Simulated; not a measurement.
Species: Co9+. Configuration: [Ne] 3s2 3p5.75 4f0.25 (fractional occupations, a model configuration).

Calculated with a radial shooting solver on a logarithmic mesh with Libxc functionals: scalar-relativistic Kohn-Sham, PBEsol, spin-polarised, spherical densities, finite nucleus; open shells are filled with parallel spins first; Fermi nuclear charge, rms radius 3.7875 fm.

Energy parts (hartree):
total: -1362.11301
kinetic: 1380.37486
electron-nucleus: -3112.17965
Hartree: 420.69913
exchange-correlation: -51.00735

Orbitals (lengths in bohr, moments of r in powers of bohr; r(90%) holds 90 % of the orbital's charge):
orbital  occ.  eigenvalue (hartree)  r(90%)
1s up       1             -287.1386   0.100
1s down     1             -287.1325   0.100
2s up       1             -41.55470   0.395
2s down     1             -41.54965   0.395
2p up       3             -36.83043   0.367
2p down     3             -36.82336   0.367
3s up       1             -11.13527    1.03
3s down     1             -11.11000    1.03
3p up       3              -9.71959    1.06
3p down  2.75              -9.69416    1.06
3d up       0              -7.52923    1.08
3d down     0              -7.50607    1.08
4s up       0              -4.70249    2.15
4s down     0              -4.66415    2.14
4f up    0.25              -2.94179    2.48

The highest occupied level is 4f up at -80.050 eV. The configuration is held as typed, so some empty levels lie below it. Summed over all electrons, <r^2> = 5.818 bohr^2, which gives a Langevin (diamagnetic) susceptibility term of -4.61 x 10^-6 cm^3/mol. The electron density at the nucleus is 1.738e+04 e/bohr^3 (large components only). The density falls to 0.001 e/bohr^3 at r = 2.37 bohr.

Run time: the calculation behind this took 0.11 s of wall time on one thread (processor not recorded).
